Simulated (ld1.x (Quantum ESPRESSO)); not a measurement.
# u(r) = r·R(r): atom against pseudo-atom (Po (Z = 84))

Columns: radius, all-electron u(r) and pseudo u(r) of the 6s shell (level -17.06 eV) of polonium in the configuration [Xe] 4f14 5d10 6s2 6p4; BP86, scalar-relativistic, TM scheme, ld1.x (Quantum ESPRESSO) 7.5.

| r (bohr) | all-electron | pseudo |
| --- | --- | --- |
| 0.123 | 0.1976 | -0.0193 |
| 0.245 | -0.2232 | -0.0404 |
| 0.368 | -0.1548 | -0.0659 |
| 0.490 | 0.2123 | -0.0977 |
| 0.613 | 0.4121 | -0.1394 |
| 0.735 | 0.3759 | -0.1930 |
| 0.858 | 0.1906 | -0.2622 |
| 0.980 | -0.0478 | -0.3463 |
| 1.103 | -0.2815 | -0.4446 |
| 1.225 | -0.4763 | -0.5484 |
| 1.348 | -0.6250 | -0.6485 |
| 1.470 | -0.7261 | -0.7309 |
| 1.593 | -0.7872 | -0.7875 |
| 1.715 | -0.8147 | -0.8147 |
| 1.838 | -0.8166 | -0.8166 |
| 1.960 | -0.7994 | -0.7994 |
| 2.083 | -0.7685 | -0.7685 |
| 2.205 | -0.7287 | -0.7287 |
| 2.328 | -0.6830 | -0.6830 |
| 2.450 | -0.6347 | -0.6347 |
| 2.573 | -0.5850 | -0.5850 |
| 2.695 | -0.5363 | -0.5363 |
| 2.818 | -0.4887 | -0.4887 |
| 2.940 | -0.4437 | -0.4437 |
| 3.063 | -0.4009 | -0.4009 |
| 3.185 | -0.3615 | -0.3615 |

**Question.** How many radial nodes do the two functions have?

**Answer.** The all-electron 6s function has n − l − 1 = 5 (the table is too coarse to show those close to the nucleus); the pseudo-wave has 0, since the states of the same l below it are removed with the core.

**Question.** At about which radius was the pseudo-wave matched?

**Answer.** 1.75 bohr. The columns agree to 0.0005 from 1.59 bohr on; several derivatives are matched, so the curves merge somewhat inside the radius.

**Question.** Is the pseudo-wave norm-conserving?

**Answer.** Yes: the TM scheme keeps the norm inside the radius equal to the all-electron one, which fixes the energy derivative of the logarithmic derivative at the level.

Run time: the run behind this needed 1.2 s of wall time on one thread (processor not recorded).
